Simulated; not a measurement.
Isolated molecules relaxed with PBE0-D4/def2-TZVP; ΔE leaves out vibrations. CCSD(T)/CBS is the MP2 limit (def2-TZVPP, def2-QZVPP) plus CCSD(T) − MP2 in def2-TZVPP, frozen cores. DFT in def2-TZVPP. For Ga outer-core shells are correlated without core-valence functions, which leaves a few kJ/mol of doubt a bond. Scalar relativity is left out up to krypton. One conformer a species, not always the lowest. Close contacts that the SMILES don't draw, and that count in the energies: S···Ga 2.77 Å in `[F][GaH][CH2]S`.

Reaction (substitution at a C–Ga bond): `[F][GaH][CH2]S` + `OCF` → `FCOCS` + `[F][GaH2]`

CCSD(T)/CBS gives +18.9 kcal/mol.

Task: Another level gave +19.3 kcal/mol. Which?
A. BLYP/def2-TZVPP
B. revPBE-D4/def2-TZVPP
C. CAM-B3LYP/def2-TZVPP
D. MP2/def2-TZVPP

Result: D. MP2/def2-TZVPP 19.3, revPBE-D4 16.9, CAM-B3LYP 14.3, BLYP 15.3 kcal/mol.

Largest T1 diagnostic among the species: 0.014.

In def2-TZVPP, CCSD(T) changes the Hartree–Fock value by +4.8 kcal/mol (the triples alone add +0.5 kcal/mol) and MP2 changes it by +6.5 kcal/mol. Leaving LDA and LC-ωPBE aside and taking each functional with its dispersion term where it has one, the values, not all of them listed here, spread over 3.4 kcal/mol, from CAM-B3LYP-D4 to PBE-QIDH. At CCSD(T), def2-SVP lies −4.8 kcal/mol from the extrapolated value and def2-TZVPP −1.3 kcal/mol.

CCSD(T)/CBS has its own doubt, a few kJ/mol and more with outer-core shells, so smaller differences from it don't rank the levels.

Wall-clock times of runs on species here (4 to 10 atoms): revPBE-D4/def2-TZVPP single point (4 runs), 0.7 to 1.8 s each; PBE0-D4/def2-TZVP vibrational analysis (4 runs), 24 to 97 s each. They ran on 2 to 4 threads of Arm Neoverse V1 or Intel Xeon Platinum 8375C (where recorded). Some hosts were shared with other jobs. The program was a development build.
